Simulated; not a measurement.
Consider the cleavage of the Al–B bond: `[BH2][AlH][BH]O` + `CN[SiH3]` → `[BH2][AlH][N](C)[SiH3]` + `BO`.

Calculated with an electronic-structure code (gas phase, PBE0-D4/def2-TZVP geometries, no zero-point term in ΔE). CBS: MP2 limit from def2 TZ/QZ plus the TZ coupled-cluster correction, frozen cores. This one scheme is used for every species. DFT in def2-TZVPP. B3LYP here is the variant with VWN-RPA as its local correlation; programs differ in this. Each species was taken in one conformer, which may not be the lowest.

`[BH2][AlH][BH]O`:

Cartesian coordinates in Å:
```
B -0.984 -1.509 1.339
Al 0.545 -0.176 0.747
B 0.569 0.796 -1.174
O -0.088 1.973 -1.331
H -1.967 -1.154 1.931
H -0.959 -2.684 1.089
H 1.763 0.071 1.758
H 1.142 0.342 -2.141
H -0.022 2.340 -2.218
```

`CN[SiH3]`:

Cartesian coordinates in Å:
```
C 1.041 -0.280 -0.889
N -0.229 -0.559 -0.255
Si -0.955 0.494 0.889
H 1.115 -0.788 -1.855
H 1.123 0.793 -1.086
H 1.911 -0.570 -0.285
H -0.437 -1.542 -0.182
H -1.086 1.844 0.275
H -0.194 0.675 2.164
H -2.289 -0.067 1.225
```

`[BH2][AlH][N](C)[SiH3]`:

Z-matrix (Å, degrees):
```
C
N 1 1.461
H 1 1.097 2 111.9
H 1 1.097 2 111.9 3 -120.8
H 1 1.096 2 111.2 3 119.6
Al 2 1.791 1 120.3 3 -119.7
Si 2 1.728 1 115.1 3 60.4
B 6 2.127 2 118.0 1 -0.3
H 6 1.589 2 117.0 1 179.8
H 7 1.484 2 108.7 1 179.8
H 7 1.492 2 111.1 1 -59.5
H 7 1.492 2 111.1 1 59.2
H 8 1.200 6 123.0 2 90.4
H 8 1.200 6 122.9 2 -90.6
```

`BO`:

Z-matrix (Å, degrees):
```
B
O 1 1.348
H 1 1.196 2 116.8
H 1 1.202 2 120.7 3 -180.0
H 2 0.961 1 113.5 3 180.0
```

```csv
level,ΔE (kJ/mol)
PBE,-114.3
r2SCAN,-132.6
B3LYP,-127.5
HF/def2-QZVPP,-137.2
```

(1) What does CCSD(T)/CBS give? (Best estimate.)

Largest T1 diagnostic among the species: 0.014.

Results:

(1) Computed: -140.8 kJ/mol. The listed levels differ from it by 26.5, 8.2, 13.3, 3.6 kJ/mol.

The D4 term adds −9.4 kJ/mol with B3LYP and −5.3 kJ/mol with PBE0; it sums over pairs of atoms, weighted by their polarisabilities, and B3LYP, whose exchange is more repulsive, gets the larger term. From PBE to PBE0 (25 % exact exchange), in def2-TZVPP and without D4, ΔE moves by −6.3 kJ/mol.

CCSD(T)/CBS has its own doubt, a few kJ/mol and more with outer-core shells, so smaller differences from it don't rank the levels.

Wall times of runs on species here (5 to 14 atoms): PBE0-D4/def2-TZVPP single point (4 runs), 0.65 to 5.5 s each on 2 to 4 threads; PBE0-D4/def2-TZVP relaxation (4 runs), 3.9 to 39 s each on 2 to 4 threads; MP2/def2-QZVPP single point (3 runs), 32 to 35 s each on 2 to 4 threads; CCSD(T)/def2-QZVPP single point, 37 s on 2 threads; CCSD(T)/def2-TZVPP single point (4 runs), 2.5 s to 15 min each on 2 to 4 threads; PBE0-D4/def2-TZVP vibrational analysis (3 runs), 13 s to 2.8 min each on 2 threads. They ran on Arm Neoverse V2 or Intel Xeon Platinum 8488C (where recorded). Some hosts were shared, and the program was a development build.
